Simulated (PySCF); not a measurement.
**InAt at r²SCAN0**

Level: r²SCAN0. PySCF, scalar-relativistic core potentials, basis sets In def2-SVP with ECP28, At def2-SVP with ECP60.

- state: ¹Σ⁺ (singlet), closed shell
- bond length: 2.860 Å
- harmonic wavenumber: 156 cm⁻¹
- force constant: 1.07 mdyn/Å
- rotational constant Be: 0.02775 cm⁻¹
- anharmonicity ωexe: 0.261 cm⁻¹
- vibration–rotation constant αe: 6.79e-05 cm⁻¹
- well depth De to In + At: 323 kJ/mol
- dissociation energy D0: 323 kJ/mol
- HOMO–LUMO gap: 4.93 eV
- bond order (Mayer): 1.06
- dipole moment (positive dipole means In(−)At(+)): -3.38 D

These are scalar-relativistic numbers at best; spin–orbit coupling would shift them, the dissociation energy most.
